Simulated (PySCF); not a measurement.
C₂H₄GeN₂, SMILES N#C/N=[CH]\[GeH3]. Atoms are numbered in the order given.

```xyz
9

N      2.6923    -0.8928    -0.7956
C      2.0646    -0.0273    -0.3307
N      1.4746     1.0387     0.2148
C      0.2144     1.1141     0.4418
Ge    -1.1905    -0.2483     0.0778
H     -0.1160     2.0624     0.8980
H     -1.8182    -0.6219     1.4329
H     -2.2507     0.4270    -0.8107
H     -0.5599    -1.4637    -0.6105
```

Coordinates come from a B3LYP-D3(BJ)/def2-SVP optimisation. The structure was generated by enumeration; whether it is a known compound was not checked.

Computed with PySCF with PBE/def2-TZVP.

ESP charges are fitted to the potential on shells at 1.4 to 2.0 van der Waals radii. Atomic charges (e):

```csv
atom,Mulliken,IAO,Löwdin,meta-Löwdin,ESP fit
N1,0.01,-0.27,0.06,-0.24,-0.52
C2,-0.09,0.20,-0.32,0.16,0.63
N3,-0.11,-0.19,0.16,-0.16,-0.46
C4,-0.09,-0.15,-0.33,-0.10,0.19
Ge5,0.03,0.38,0.40,0.27,0.06
H6,0.15,0.17,0.14,0.14,0.10
H7,0.02,-0.05,-0.04,-0.02,-0.01
H8,0.02,-0.05,-0.04,-0.03,-0.01
H9,0.06,-0.04,-0.03,-0.01,0.01
```
